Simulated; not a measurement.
Spin states of WCl5 ([Cl][W]([Cl])([Cl])([Cl])[Cl]). Each multiplicity (2, 4) was relaxed separately from this start (or a copy with other small noise):

```xyz
6

W      0.0000    -0.0032     0.0209
Cl     1.8152    -0.3885    -1.1636
Cl     0.9494    -0.9790     1.8849
Cl    -0.9253     0.9781    -1.8578
Cl    -1.6211    -1.4800     0.0171
Cl    -0.2182     1.8726     1.0985
```

Charge 0. Energies are electronic, without zero-point terms. Only these multiplicities were tried. The multiplicity alone is fixed; the spatial state is the one that the search reached.

Q: What spin state does B3LYP (VWN5)/def2-TZVP with def2 ECPs (unrestricted) prefer here?

A: Doublet < quartet. The doublet lies lowest; the quartet follows 45.8 kcal/mol above it.

```
state    ΔE (kcal/mol)  <S²>  point group                                                                                                   bonding  Hessian
-------  -------------  ----  -----------  --------------------------------------------------------------------------------------------------------  -------
doublet            0.0  0.75          C2v                                                                          same bonds, trigonal bipyramidal  minimum
quartet           45.8  3.76           Cs  same bonds, five-coordinate with largest angles of 161° and 120°, with a short Cl···Cl contact of 2.66 Å  minimum
```

- doublet: distances W1–Cl2 2.264 Å, W1–Cl3 2.332 Å, W1–Cl4 2.332 Å, W1–Cl5 2.263 Å, W1–Cl6 2.251 Å; angles at W1 89, 89, 89, 89, 91, 91, 116, 122, 122, 178°.
- quartet: distances W1–Cl2 2.357 Å, W1–Cl3 2.302 Å, W1–Cl4 2.593 Å, W1–Cl5 2.269 Å, W1–Cl6 2.269 Å; angles at W1 65, 90, 90, 97, 100, 100, 114, 120, 120, 161°.

Spin–orbit coupling is left out, which matters for heavy atoms.
